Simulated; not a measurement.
The numbers below are computed, except where a source is named.
La IV, configuration [Xe].

Code: a radial shooting solver on a logarithmic mesh with Libxc functionals. Model: scalar-relativistic Kohn-Sham, PBE, spin-polarised, spherical densities, finite nucleus; Fermi nuclear charge, rms radius 4.855 fm.

Energy parts (eV):
| part | energy |
|---|---|
| total | -231068.10 |
| kinetic | 244398.63 |
| electron-nucleus | -557919.34 |
| Hartree | 87962.11 |
| exchange-correlation | -5509.50 |

Orbitals (lengths in bohr, moments of r in powers of bohr; <r^-3> diverges for s and p1/2):
orbital	occ.	eigenvalue (eV)	<r>	<r^-3>
1s	2	-38771.80	0.02507	-
2s	2	-6192.025	0.1075	-
2p	6	-5552.371	0.09425	7486
3s	2	-1342.851	0.2852	-
3p	6	-1138.562	0.2832	1485
3d	10	-845.0021	0.2600	203.9
4s	2	-289.7742	0.6541	-
4p	6	-223.3236	0.6929	317.0
4d	10	-127.1443	0.7670	35.58
5s	2	-61.6614	1.540	-
5p	6	-44.7440	1.756	48.90

The highest occupied level is 5p at -44.744 eV. The electron density at the nucleus is 3.648e+05 e/bohr^3 (large components only).

Timing: the run behind this took 0.23 s (wall time) on one thread (processor not recorded).
